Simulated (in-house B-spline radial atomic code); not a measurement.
Hs³⁺: [Rn] 5f13 6d4 6g1 7s1 (an excited or competing configuration)

Computed with a radial B-spline atomic code at the basis-set limit: Dirac-Hartree-Fock, average of configuration, Fermi nucleus of rms radius 5.96664 fm.

Effective charges: Z_r = [3n² - l(l+1)]/(2<r>) from the radius, Z_e = n√(-2ε) from the energy, and Slater's rules. Values are occupation-weighted means over j. An effective charge above Z reflects the relativistic contraction of the inner shells.

```
shell  electrons   ε (eV)  <r> (bohr)     Z_r     Z_e  Slater
   1s          2  -174530     0.01052  142.61  113.26  107.70
   2s          2   -35102     0.04318  138.96  101.59  103.85
   2p          6   -28167     0.04235  118.05   91.00  103.85
   3s          2  -9444.3      0.1138  118.61   79.04   96.75
   3p          6  -7532.8      0.1207  103.57   70.59   96.75
   3d         10  -5846.8      0.1134   92.61   62.19   86.85
   4s          2  -2727.1      0.2446   98.12   56.63   80.25
   4p          6  -2089.5      0.2678   85.90   49.57   80.25
   4d         10  -1463.4      0.2802   74.95   41.48   68.85
   4f         14  -928.81       0.268   67.15   33.05   57.45
   5s          2   -735.2       0.491   76.37   36.75   50.35
   5p          6  -520.58      0.5553   65.73   30.93   50.35
   5d         10  -297.12      0.6381   54.06   23.37   36.85
   6s          2  -168.26       1.025   52.67   21.10   19.20
   6p          6  -106.68       1.241   42.72   16.80   19.20
   5f         13  -104.79      0.7851   40.12   13.88   25.80
   6d          4  -50.155       1.695   30.09   11.52    7.95
   7s          1  -44.693       2.291   32.08   12.69    5.95
   6g          1  -6.0952       10.83    4.06    4.02       -
```

The least bound orbital is 6g7/2 at -6.094 eV, and it is also the most diffuse (<r> = 10.83 bohr).

Spin-orbit splittings of the orbital energies (j = l + 1/2 above j = l - 1/2 when positive): 2p 8838 eV, 3p 2135 eV, 3d 379.1 eV, 4p 605 eV, 4d 102 eV, 4f 29.16 eV, 5p 166.4 eV, 5d 24.74 eV, 6p 35.1 eV, 5f 4.803 eV, 6d 2.577 eV, 6g -0.00206 eV.

For the 1s electron the small component carries 18.8 % of the norm, the zero-frequency Breit interaction raises the level by 914.8 eV, self-energy by 702.7 eV, and vacuum polarisation lowers it by 229.6 eV.

The calculation behind this took 2.5 s of wall time on one thread (processor not recorded).
